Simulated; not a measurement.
Consider the redistribution: `C[SiH](S)Cl` + `N[SiH](N)N[SiH3]` → `C[SiH](S)N[SiH3]` + `N[SiH](N)Cl`.

Program: an electronic-structure code. Geometries: PBE0-D4/def2-TZVP. ΔE: electronic, gas phase. CCSD(T)/CBS adds triple-zeta CCSD(T) − MP2 to the extrapolated MP2 energy (def2 sets, frozen cores). DFT in def2-TZVPP. One conformer a species, not always the lowest.

```tsv
species	r2SCAN energy (Eh)
`C[SiH](S)Cl`	-1189.04172
`N[SiH](N)N[SiH3]`	-748.72667
`C[SiH](S)N[SiH3]`	-1075.48033
`N[SiH](N)Cl`	-862.28922
```

**Question.** Work out ΔE.

**Answer.** ΔE = (-1075.48033) + (-862.28922) − (-1189.04172) − (-748.72667) = -0.00116 Eh = -3.0 kJ/mol. CCSD(T)/CBS gives -3.7 kJ/mol.

Largest T1 diagnostic among the species: 0.011.

Wall-clock times of runs on species here: PBE0-D4/def2-TZVP vibrational analysis (2 runs), 2.1 to 2.4 min each. They ran on 2 threads (processor not recorded). Development build of the program.
